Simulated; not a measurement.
Species: Th+. Configuration: [Rn] 5f2 6d1 (not the ground configuration). All-electron calculation, scalar-relativistic Kohn-Sham, PBEsol, spin-polarised, spherical densities, finite nucleus; open shells are filled with parallel spins first (spin-orbit coupling, left out, can overturn this in heavy ions); Fermi nuclear charge, rms radius 5.7848 fm. Program: a radial shooting solver on a logarithmic mesh with Libxc functionals.

Normalised radial functions P(r) = r R(r), r in bohr:

| r | 6p down | 5f up |
|---|---|---|
| 0.001957 | 0.0054 | 0.0000 |
| 0.002694 | 0.0090 | 0.0000 |
| 0.003681 | 0.0147 | 0.0000 |
| 0.005029 | 0.0236 | 0.0000 |
| 0.006925 | 0.0377 | 0.0000 |
| 0.009461 | 0.0578 | 0.0001 |
| 0.01293 | 0.0848 | 0.0002 |
| 0.0178 | 0.1172 | 0.0006 |
| 0.02432 | 0.1445 | 0.0018 |
| 0.03322 | 0.1486 | 0.0052 |
| 0.04575 | 0.1018 | 0.0142 |
| 0.0625 | -0.0087 | 0.0351 |
| 0.08539 | -0.1480 | 0.0781 |
| 0.1176 | -0.2067 | 0.1551 |
| 0.1606 | -0.0672 | 0.2549 |
| 0.2195 | 0.1979 | 0.3331 |
| 0.3022 | 0.2782 | 0.3046 |
| 0.4129 | -0.0301 | 0.1079 |
| 0.5641 | -0.4050 | -0.2212 |
| 0.7768 | -0.3049 | -0.5538 |
| 1.061 | 0.2746 | -0.7260 |
| 1.45 | 0.7719 | -0.7139 |
| 1.997 | 0.7938 | -0.5805 |
| 2.728 | 0.4803 | -0.4152 |
| 3.726 | 0.1809 | -0.2645 |
| 5.132 | 0.0376 | -0.1436 |
| 7.011 | 0.0039 | -0.0646 |
| 9.578 | 0.0002 | -0.0210 |

6p down: eigenvalue -23.805 eV, 4 radial nodes at r = 0.0613, 0.174, 0.404, 0.929 bohr, <r> = 1.95 bohr, 90 % of the charge inside 2.82 bohr. 5f up: eigenvalue -4.373 eV, 1 radial node at r = 0.462 bohr, <r> = 1.97 bohr, 90 % of the charge inside 3.48 bohr.

Run time: the run behind this needed 0.27 s of wall time on one thread (processor not recorded).
